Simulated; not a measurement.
Reactions of CH₅F₂NSi (`N[SiH](F)CF`).

Computed with an electronic-structure code on PBE0-D4/def2-TZVP structures; ΔE is electronic, products minus reactants. CBS: MP2 limit from def2 TZ/QZ plus the TZ coupled-cluster correction, frozen cores. This one scheme is used for every species. DFT in def2-TZVPP. B3LYP here is the variant with VWN-RPA as its local correlation; programs differ in this. Each species was taken in one conformer, which may not be the lowest.

```tsv
reaction	CCSD(T)/CBS(def2) (eV)
`N[SiH](F)CF` + `O[SiH](Cl)CCl` → `FC[SiH](F)CCl` + `N[SiH](O)Cl`	0.04
`N[SiH](F)CF` + NH₃ → `NC[SiH](N)F` + H–F	?
`N[SiH](F)CF` + `C=[C](N)[AlH2]` → `N[Si](N)(F)CF` + `C=[CH][AlH2]`	-1.28
`N[SiH](F)CF` + `OC(F)(F)F` → `FCOC(F)(F)F` + `N[SiH2]F`	0.41
`N[SiH](F)CF` + `N[SiH2]S` → `N[SiH2]S[SiH](N)F` + `CF`	?
`N[SiH](F)CF` + PH₃ → `N[SiH](F)P` + `CF`	-0.39
```

(1) Fill in the missing values. (Best estimate.)

Largest T1 diagnostic: 0.013, for PH₃.

Answers

(1) The calculation gave: `N[SiH](F)CF` + NH₃ → `NC[SiH](N)F` + H–F: -0.29 eV; `N[SiH](F)CF` + `N[SiH2]S` → `N[SiH2]S[SiH](N)F` + `CF`: -0.98 eV.

Wall times of runs on species here: PBE0-D4/def2-TZVP vibrational analysis (16 runs), 1.2 s to 5.9 min each. They ran on 2 to 4 threads of various AMD EPYC, Arm Neoverse and Intel Xeon processors (where recorded). Some shared hosts; development build.
